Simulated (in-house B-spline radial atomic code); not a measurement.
The outermost shell (largest non-relativistic mean radius) with and without relativity; Dirac values are averaged over j. Computed with a radial B-spline atomic code at the basis-set limit: non-relativistic Hartree-Fock and Dirac-Hartree-Fock, averages of the configuration (point nuclei without relativity, finite nuclei with it).

```
ion       configuration  outermost shell  radius non-relativistic (bohr)  radius Dirac (bohr)  radius change (%)  level non-relativistic (eV)  level Dirac (eV)
 Cu       [Ar] 3d10 4s1               4s                          3.3311               3.2615            -2.0901                       -6.490           -6.6606
 Ag       [Kr] 4d10 5s1               5s                          3.6565               3.4512            -5.6152                       -5.986           -6.4533
 Au  [Xe] 4f14 5d10 6s1               6s                          3.7006               3.0609            -17.285                       -6.008           -7.9368
 Rg  [Rn] 5f14 6d10 7s1               7s                          4.0523               2.6217            -35.303                       -5.470           -11.432
```

Run times: 8 timed runs behind this needed 0.08 to 2.3 s of wall time each (median 0.78 s), on one thread (processor not recorded).
